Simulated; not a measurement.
Reaction: CsI (SMILES [I][Cs]) → CsI+ (parent SMILES [I][Cs], doublet) + e-
Each species at its own B3LYP-D3(BJ)/def2-TZVP minimum.

Wanted: adiabatic ionisation energy (electronic), in eV. Radicals and triplets start from unrestricted determinants; spin-orbit coupling is neglected. Cores are frozen in correlated methods (noble-gas shells, and filled d and f shells in the p block). Past Kr the def2 sets carry scalar-relativistic core potentials. CBS(X,Y): correlation extrapolated as X^-3, Hartree-Fock from the larger set. A bracket is a step between two methods taken in the basis named. Spin-orbit terms, left out, reach several kcal/mol for Br and I, and more for heavier atoms. The spin of CsI+ (parent SMILES [I][Cs], doublet) was assumed, and the state is the lowest solution found for it.

CCSD(T)/CBS(def2-TZVPP,def2-QZVPP) + [CCSDT(Q) - CCSD(T)]/def2-QZVPP + [CCSDTQ - CCSDT(Q)]/def2-SVP gives 7.18 eV.

### Question
What does PBE/def2-TZVPD give here, and how do the other levels compare?

### Answer
PBE gives 7.31 eV, 0.13 eV above it. Differences of the others: B3LYP/def2-TZVPD 0.11; wB97M-V/def2-TZVPD 0.00; B2PLYP/def2-TZVPD -0.07; CCSD(T)/CBS(def2-TZVPP,def2-QZVPP) 0.00 eV.
